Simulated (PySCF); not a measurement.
PySCF input file for HP₂, SMILES [PH+]#P, charge +1, HF/def2-TZVPD. The structure is a stationary point at TPSSh-D3(BJ)/def2-TZVPD. The isomer is the one that the SMILES or the coordinates give; other isomers of the formula were not compared.

```python
import numpy as np
from pyscf import gto, scf, dft, lo
from pyscf.data import radii
from pyscf.prop.polarizability import rks as pol

mol = gto.M(
    atom='''
    P     0.00000000    0.00000000    1.01144373
    P     0.00000000    0.00000000   -0.85977071
    H     0.00000000    0.00000000   -2.27509520
    ''',
    basis='def2-TZVPD',
    charge=1,
    spin=0,
    symmetry=True,
    symmetry_subgroup='C2v',
    max_memory=1600,
    verbose=4,
)
mf = scf.RHF(mol).density_fit(auxbasis='def2-universal-jkfit')
mf.conv_tol = 1e-10
mf.max_cycle = 100
mf.kernel()
mf.analyze()

dm = mf.make_rdm1()
dma, dmb = (dm[0], dm[1]) if dm.ndim == 3 else (dm / 2, dm / 2)
S, Zs, sl = mol.intor('int1e_ovlp'), mol.atom_charges(), mol.aoslice_by_atom()[:, 2:]
def atom_sum(d, blocks=sl):
    return np.array([d[p0:p1].sum() for p0, p1 in blocks])
pop = {'Mulliken': (atom_sum(np.diag(dma @ S)), atom_sum(np.diag(dmb @ S)))}
for name, c in (('lowdin', lo.orth_ao(mol, 'lowdin', pre_orth_ao=None)), ('meta_lowdin', lo.orth_ao(mol, 'meta_lowdin'))):
    c = S @ c
    pop[name] = (atom_sum(np.diag(c.T @ dma @ c)), atom_sum(np.diag(c.T @ dmb @ c)))
orbo = mf.mo_coeff[:, mf.mo_occ > 0]
c = S @ lo.vec_lowdin(lo.iao.iao(mol, orbo), S)
ref = lo.iao.reference_mol(mol).aoslice_by_atom()[:, 2:]
pop['IAO'] = (atom_sum(np.diag(c.T @ dma @ c), ref), atom_sum(np.diag(c.T @ dmb @ c), ref))
for name, (a, b) in pop.items():
    print(name, 'charges', (Zs - a - b).round(4), 'spin', (a - b).round(4))
PS, RS = (dma + dmb) @ S, (dma - dmb) @ S
mayer = np.array([[(PS[a:b, c:d] * PS[c:d, a:b].T + RS[a:b, c:d] * RS[c:d, a:b].T).sum() for c, d in sl] for a, b in sl])
c = S @ lo.orth_ao(mol, 'lowdin', pre_orth_ao=None)
wa, wb = c.T @ dma @ c, c.T @ dmb @ c
wiberg = np.array([[2 * (wa[a:b, e:f]**2 + wb[a:b, e:f]**2).sum() for e, f in sl] for a, b in sl])
for i in range(mol.natm):
    for j in range(i):
        if max(mayer[i, j], wiberg[i, j]) > 0.1:
            print(f'bond order {mol.atom_symbol(j)}{j + 1}-{mol.atom_symbol(i)}{i + 1}: Mayer {mayer[i, j]:.3f}, Wiberg (Lowdin) {wiberg[i, j]:.3f}')
# multipoles about the centre of nuclear charge
Zn = np.array([gto.charge(mol.atom_pure_symbol(i)) for i in range(mol.natm)])
O = Zn @ mol.atom_coords() / Zn.sum()
R = mol.atom_coords() - O
with mol.with_common_orig(O):
    r, rr = mol.intor('int1e_r'), mol.intor('int1e_rr').reshape(3, 3, mol.nao, mol.nao)
dip = (Zs @ R - np.einsum('xij,ij->x', r, dma + dmb)) * 2.541746473
q2 = np.einsum('a,ax,ay->xy', Zs, R, R) - np.einsum('xyij,ij->xy', rr, dma + dmb)
quad = (1.5 * q2 - 0.5 * np.trace(q2) * np.eye(3)) * 1.3450342
print('dipole / D', dip.round(4), 'traceless quadrupole (Buckingham) / D A', quad.round(4))
# charges fitted to the electrostatic potential on shells of 1.4 to 2.0 van der Waals radii
rv = radii.VDW[Zn]
leb = dft.LebedevGrid.MakeAngularGrid(50)[:, :3]
pts = np.vstack([p for s in (1.4, 1.6, 1.8, 2.0) for i in range(mol.natm) for p in [mol.atom_coord(i) + s * rv[i] * leb]
                 for p in [p[(np.linalg.norm(p[:, None] - mol.atom_coords(), axis=2) >= s * rv - 1e-6).all(1)]]])
A = 1 / np.linalg.norm(pts[:, None] - mol.atom_coords(), axis=2)
V = A @ Zs - np.hstack([np.einsum('gij,ij->g', mol.intor('int1e_grids', grids=p), dma + dmb) for p in np.array_split(pts, 40)])
n = mol.natm
esp = np.linalg.solve(np.block([[A.T @ A, np.ones((n, 1))], [np.ones((1, n)), np.zeros((1, 1))]]), np.r_[A.T @ V, mol.charge])[:n]
print('ESP charges', esp.round(4))
p = pol.Polarizability(mf)
p.max_cycle_cphf = 60
try:
    alpha = p.polarizability()
except RuntimeError as err:
    print('polarisability failed:', err)
```

Output:

```
PySCF version 2.14.0

[INPUT] verbose = 4
[INPUT] num. atoms = 3
[INPUT] num. electrons = 30
[INPUT] charge = 1
[INPUT] spin (= nelec alpha-beta = 2S) = 0
[INPUT] symmetry True subgroup C2v
[INPUT] Mole.unit = angstrom
[INPUT] Symbol           X                Y                Z      unit          X                Y                Z       unit  Magmom
[INPUT]  1 P      0.000000000000   0.000000000000   1.011443730000 AA    0.000000000000   0.000000000000   1.911351640109 Bohr   0.0
[INPUT]  2 P      0.000000000000   0.000000000000  -0.859770710000 AA    0.000000000000   0.000000000000  -1.624731171823 Bohr   0.0
[INPUT]  3 H      0.000000000000   0.000000000000  -2.275095200000 AA    0.000000000000   0.000000000000  -4.299306835313 Bohr   0.0

nuclear repulsion = 71.6533006677498
point group symmetry = Coov, use subgroup C2v
symmetry origin: [0.00000000e+00 0.00000000e+00 6.09589076e-09]
symmetry axis x: [1. 0. 0.]
symmetry axis y: [0. 1. 0.]
symmetry axis z: [0. 0. 1.]
num. orbitals of irrep A1 = 43
num. orbitals of irrep A2 = 8
num. orbitals of irrep B1 = 22
num. orbitals of irrep B2 = 22
number of shells = 35
number of NR pGTOs = 149
number of NR cGTOs = 95
basis = def2-TZVPD
ecp = {}


[settings echo left out]
init E= -682.129536793696
HOMO (B1) = -0.317743036437394  LUMO (B2) = -0.0652276388619732  gap/eV = 6.87129
cycle= 1 E= -681.668372841281  delta_E= 0.461  |g|= 0.322  |ddm|= 1.49
HOMO (B2) = -0.674478202200422  LUMO (B2) = -0.261686404605626  gap/eV = 11.23264
cycle= 2 E= -681.708521190665  delta_E= -0.0401  |g|= 0.149  |ddm|= 0.544
HOMO (B2) = -0.631762427618713  LUMO (B2) = -0.227007866539042  gap/eV = 11.01393
cycle= 3 E= -681.714322589081  delta_E= -0.0058  |g|= 0.0586  |ddm|= 0.22
HOMO (B2) = -0.625135638725288  LUMO (B2) = -0.217001096522979  gap/eV = 11.10591
cycle= 4 E= -681.715560103898  delta_E= -0.00124  |g|= 0.0195  |ddm|= 0.0802
HOMO (B1) = -0.626441901777998  LUMO (B2) = -0.216450955054499  gap/eV = 11.15642
cycle= 5 E= -681.715726586105  delta_E= -0.000166  |g|= 0.00424  |ddm|= 0.0286
HOMO (B2) = -0.626555845874719  LUMO (B1) = -0.216234753960804  gap/eV = 11.16541
cycle= 6 E= -681.715741103412  delta_E= -1.45e-05  |g|= 0.000892  |ddm|= 0.01
HOMO (B1) = -0.626729338473188  LUMO (B2) = -0.216308974028451  gap/eV = 11.16811
cycle= 7 E= -681.715741696812  delta_E= -5.93e-07  |g|= 0.000275  |ddm|= 0.00243
HOMO (B1) = -0.62670538345459  LUMO (B2) = -0.216279516896609  gap/eV = 11.16826
cycle= 8 E= -681.715741772218  delta_E= -7.54e-08  |g|= 0.000126  |ddm|= 0.000699
HOMO (B1) = -0.626710020902829  LUMO (B2) = -0.216279989009566  gap/eV = 11.16837
cycle= 9 E= -681.715741785879  delta_E= -1.37e-08  |g|= 2.07e-05  |ddm|= 0.000335
HOMO (B2) = -0.626706787631552  LUMO (B1) = -0.216279209734516  gap/eV = 11.16830
cycle= 10 E= -681.715741786411  delta_E= -5.31e-10  |g|= 4.01e-06  |ddm|= 7.5e-05
HOMO (B1) = -0.626707598529213  LUMO (B2) = -0.216280130742791  gap/eV = 11.16830
cycle= 11 E= -681.715741786428  delta_E= -1.77e-11  |g|= 5.63e-07  |ddm|= 1.28e-05
HOMO (B2) = -0.62670739526061  LUMO (B2) = -0.216280036030987  gap/eV = 11.16830
Extra cycle  E= -681.715741786429  delta_E= -2.27e-13  |g|= 3.34e-07  |ddm|= 1.53e-06
converged SCF energy = -681.715741786429
**** SCF Summaries ****
Total Energy =                        -681.715741786428680
Nuclear Repulsion Energy =              71.653300667749804
One-electron Energy =                -1077.898114844143947
Two-electron Energy =                  324.529072389965393
Two-electron Coulomb Energy =          369.834833731808715
DFT Exchange-Correlation Energy =      -45.305761341843322
HOMO-LUMO gap [eV] =                    11.168297305166464
Wave-function symmetry = A1
occupancy for each irrep:     A1   A2   B1   B2
                               9    0    3    3
**** MO energy ****
MO #1 (A1 #1), energy= -80.266781565348 occ= 2
MO #2 (A1 #2), energy= -80.2535984275558 occ= 2
MO #3 (A1 #3), energy= -7.80458827132752 occ= 2
MO #4 (A1 #4), energy= -7.79991764072247 occ= 2
MO #5 (A1 #5), energy= -5.69601403873642 occ= 2
MO #6 (B1 #1), energy= -5.69424079066919 occ= 2
MO #7 (B2 #1), energy= -5.69424079066919 occ= 2
MO #8 (B1 #2), energy= -5.69386237038826 occ= 2
MO #9 (B2 #2), energy= -5.69386237038826 occ= 2
MO #10 (A1 #6), energy= -5.69256603050909 occ= 2
MO #11 (A1 #7), energy= -1.17880054716118 occ= 2
MO #12 (A1 #8), energy= -0.964259047301102 occ= 2
MO #13 (A1 #9), energy= -0.733837131221927 occ= 2
MO #14 (B1 #3), energy= -0.62670739526061 occ= 2
MO #15 (B2 #3), energy= -0.62670739526061 occ= 2
MO #16 (B1 #4), energy= -0.216280036030987 occ= 0
MO #17 (B2 #4), energy= -0.216280036030987 occ= 0
MO #18 (A1 #10), energy= -0.169029157116393 occ= 0
MO #19 (A1 #11), energy= -0.0851258990235237 occ= 0
MO #20 (A1 #12), energy= -0.0342590412199399 occ= 0
MO #21 (A1 #13), energy= -0.0157396096151332 occ= 0
MO #22 (A1 #14), energy= -0.0112174584826551 occ= 0
MO #23 (A2 #1), energy= -0.0112174584826479 occ= 0
MO #24 (B1 #5), energy= 0.0123421330965146 occ= 0
MO #25 (B2 #5), energy= 0.0123421330965154 occ= 0
MO #26 (B1 #6), energy= 0.0605488455608931 occ= 0
MO #27 (B2 #6), energy= 0.0605488455609109 occ= 0
MO #28 (A1 #15), energy= 0.0937250700873395 occ= 0
MO #29 (A2 #2), energy= 0.0937250700873331 occ= 0
MO #30 (A1 #16), energy= 0.110721597615379 occ= 0
MO #31 (B1 #7), energy= 0.151988920373756 occ= 0
MO #32 (B2 #7), energy= 0.151988920373754 occ= 0
MO #33 (A1 #17), energy= 0.173487433924281 occ= 0
MO #34 (A1 #18), energy= 0.193857137494859 occ= 0
MO #35 (B1 #8), energy= 0.224496814273928 occ= 0
MO #36 (B2 #8), energy= 0.2244968142739 occ= 0
MO #37 (A1 #19), energy= 0.269752521302832 occ= 0
MO #38 (B1 #9), energy= 0.287942013399738 occ= 0
MO #39 (B2 #9), energy= 0.287942013399735 occ= 0
MO #40 (A1 #20), energy= 0.291292255425575 occ= 0
MO #41 (A1 #21), energy= 0.30333754402253 occ= 0
MO #42 (A2 #3), energy= 0.303337544022545 occ= 0
MO #43 (A1 #22), energy= 0.420090240304257 occ= 0
MO #44 (A1 #23), energy= 0.423894040489079 occ= 0
MO #45 (A2 #4), energy= 0.423894040489067 occ= 0
MO #46 (B1 #10), energy= 0.424307475186438 occ= 0
MO #47 (B2 #10), energy= 0.424307475186558 occ= 0
MO #48 (B1 #11), energy= 0.568267271871924 occ= 0
MO #49 (B2 #11), energy= 0.568267271871932 occ= 0
MO #50 (A1 #24), energy= 0.636534174815706 occ= 0
MO #51 (A1 #25), energy= 0.678883081586825 occ= 0
MO #52 (A1 #26), energy= 0.772814246881939 occ= 0
MO #53 (A1 #27), energy= 0.991908394397568 occ= 0
MO #54 (A1 #28), energy= 1.17291144537018 occ= 0
MO #55 (A2 #5), energy= 1.17291144537018 occ= 0
MO #56 (B1 #12), energy= 1.19866391882487 occ= 0
MO #57 (B2 #12), energy= 1.19866391882488 occ= 0
MO #58 (B1 #13), energy= 1.25637745494393 occ= 0
MO #59 (B2 #13), energy= 1.25637745494393 occ= 0
MO #60 (A1 #29), energy= 1.3010571402606 occ= 0
MO #61 (A1 #30), energy= 1.35104997271831 occ= 0
MO #62 (A2 #6), energy= 1.35104997271829 occ= 0
MO #63 (B1 #14), energy= 1.38385192539997 occ= 0
MO #64 (B2 #14), energy= 1.38385192539997 occ= 0
MO #65 (A1 #31), energy= 1.39085179979561 occ= 0
MO #66 (A2 #7), energy= 1.39085179979559 occ= 0
MO #67 (B1 #15), energy= 1.39803094790208 occ= 0
MO #68 (B2 #15), energy= 1.39803094790208 occ= 0
MO #69 (A1 #32), energy= 1.44745766884578 occ= 0
MO #70 (B1 #16), energy= 1.46830472034904 occ= 0
MO #71 (B2 #16), energy= 1.46830472034907 occ= 0
MO #72 (B1 #17), energy= 1.51101928529493 occ= 0
MO #73 (B2 #17), energy= 1.51101928529492 occ= 0
MO #74 (A1 #33), energy= 1.52531751323742 occ= 0
MO #75 (B1 #18), energy= 1.6791213775558 occ= 0
MO #76 (B2 #18), energy= 1.67912137755583 occ= 0
MO #77 (A1 #34), energy= 1.68720758942604 occ= 0
MO #78 (A2 #8), energy= 1.68720758942602 occ= 0
MO #79 (B1 #19), energy= 1.88322869066904 occ= 0
MO #80 (B2 #19), energy= 1.88322869066905 occ= 0
MO #81 (A1 #35), energy= 1.89731252346263 occ= 0
MO #82 (A1 #36), energy= 2.06014751654657 occ= 0
MO #83 (B1 #20), energy= 2.39132820560661 occ= 0
MO #84 (B2 #20), energy= 2.39132820560661 occ= 0
MO #85 (A1 #37), energy= 2.39788393632826 occ= 0
MO #86 (A1 #38), energy= 2.94195680786497 occ= 0
MO #87 (A1 #39), energy= 3.26128538336207 occ= 0
MO #88 (B1 #21), energy= 7.54262900839267 occ= 0
MO #89 (B2 #21), energy= 7.54262900839267 occ= 0
MO #90 (B1 #22), energy= 7.74943675133332 occ= 0
MO #91 (B2 #22), energy= 7.74943675133327 occ= 0
MO #92 (A1 #40), energy= 7.8534760647257 occ= 0
MO #93 (A1 #41), energy= 8.15555115587849 occ= 0
MO #94 (A1 #42), energy= 14.273087118144 occ= 0
MO #95 (A1 #43), energy= 15.1645051352429 occ= 0
 ** Mulliken pop on meta-lowdin orthogonal AOs  **
 ** Mulliken pop  **
pop of  0 P 1s            1.99998
pop of  0 P 2s            1.99812
pop of  0 P 3s            1.76776
pop of  0 P 4s            0.00829
pop of  0 P 5s            0.00105
pop of  0 P 6s            0.00068
pop of  0 P 2px           1.99996
pop of  0 P 2py           1.99996
pop of  0 P 2pz           1.99998
pop of  0 P 3px           0.84491
pop of  0 P 3py           0.84491
pop of  0 P 3pz           0.94598
pop of  0 P 4px           0.00300
pop of  0 P 4py           0.00300
pop of  0 P 4pz           0.00954
pop of  0 P 5px           0.00003
pop of  0 P 5py           0.00003
pop of  0 P 5pz           0.00128
pop of  0 P 6px           0.00039
pop of  0 P 6py           0.00039
pop of  0 P 6pz           0.00035
pop of  0 P 3dxy          0.00000
pop of  0 P 3dyz          0.02303
pop of  0 P 3dz^2         0.01339
pop of  0 P 3dxz          0.02303
pop of  0 P 3dx2-y2       0.00000
pop of  0 P 4dxy          0.00000
pop of  0 P 4dyz          0.00020
pop of  0 P 4dz^2         0.00042
pop of  0 P 4dxz          0.00020
pop of  0 P 4dx2-y2       0.00000
pop of  0 P 5dxy          0.00000
pop of  0 P 5dyz          0.00048
pop of  0 P 5dz^2         0.00105
pop of  0 P 5dxz          0.00048
pop of  0 P 5dx2-y2       0.00000
pop of  0 P 4f-3          0.00000
pop of  0 P 4f-2          0.00000
pop of  0 P 4f-1          0.00125
pop of  0 P 4f+0          0.00084
pop of  0 P 4f+1          0.00125
pop of  0 P 4f+2          0.00000
pop of  0 P 4f+3          0.00000
pop of  1 P 1s            1.99992
pop of  1 P 2s            1.99086
pop of  1 P 3s            1.32085
pop of  1 P 4s            0.01092
pop of  1 P 5s            0.00017
pop of  1 P 6s            0.00008
pop of  1 P 2px           1.99997
pop of  1 P 2py           1.99997
pop of  1 P 2pz           1.99999
pop of  1 P 3px           1.10341
pop of  1 P 3py           1.10341
pop of  1 P 3pz           1.08314
pop of  1 P 4px           0.00181
pop of  1 P 4py           0.00181
pop of  1 P 4pz           0.01659
pop of  1 P 5px           0.00019
pop of  1 P 5py           0.00019
pop of  1 P 5pz           0.00007
pop of  1 P 6px           0.00043
pop of  1 P 6py           0.00043
pop of  1 P 6pz           0.00151
pop of  1 P 3dxy          0.00000
pop of  1 P 3dyz          0.01588
pop of  1 P 3dz^2         0.01051
pop of  1 P 3dxz          0.01588
pop of  1 P 3dx2-y2       0.00000
pop of  1 P 4dxy          0.00000
pop of  1 P 4dyz          0.00040
pop of  1 P 4dz^2         0.00201
pop of  1 P 4dxz          0.00040
pop of  1 P 4dx2-y2       0.00000
pop of  1 P 5dxy          0.00000
pop of  1 P 5dyz          0.00083
pop of  1 P 5dz^2         0.00013
pop of  1 P 5dxz          0.00083
pop of  1 P 5dx2-y2       0.00000
pop of  1 P 4f-3          0.00000
pop of  1 P 4f-2          0.00000
pop of  1 P 4f-1          0.00256
pop of  1 P 4f+0          0.00653
pop of  1 P 4f+1          0.00256
pop of  1 P 4f+2          0.00000
pop of  1 P 4f+3          0.00000
pop of  2 H 1s            0.78637
pop of  2 H 2s            0.01471
pop of  2 H 3s            0.00110
pop of  2 H 2px           0.00043
pop of  2 H 2py           0.00043
pop of  2 H 2pz           0.00488
pop of  2 H 3px           0.00082
pop of  2 H 3py           0.00082
pop of  2 H 3pz           0.00096
 [note: PySCF takes these on meta-Lowdin orbitals]
 ** Mulliken atomic charges  **
charge of    0P =      0.50475
charge of    1P =      0.30577
charge of    2H =      0.18948

WARN: System has nonzero charge 1; the dipole moment is origin-dependent.
Location of origin: [0. 0. 0.]

Dipole moment(X, Y, Z, Debye):  0.00000,  0.00000, -1.94641
Mulliken charges [0.353  0.2942 0.3527] spin [0. 0. 0.]
lowdin charges [ 0.5372  0.5289 -0.0661] spin [0. 0. 0.]
meta_lowdin charges [0.5048 0.3058 0.1895] spin [0. 0. 0.]
IAO charges [0.5185 0.3184 0.1631] spin [0. 0. 0.]
bond order P1-P2: Mayer 2.718, Wiberg (Lowdin) 3.445
bond order P1-H3: Mayer 0.044, Wiberg (Lowdin) 0.264
bond order P2-H3: Mayer 0.772, Wiberg (Lowdin) 1.124
dipole / D [ 0.      0.     -1.9464] traceless quadrupole (Buckingham) / D A [[-7.1688  0.      0.    ]
 [ 0.     -7.1688  0.    ]
 [ 0.      0.     14.3375]]
ESP charges [0.5643 0.0028 0.4329]
Isotropic polarizability 42.7034703827
Polarizability anisotropy 28.9275394323
```

The calculation finished and met its thresholds.

Cost: roughly 2.5 core-seconds.
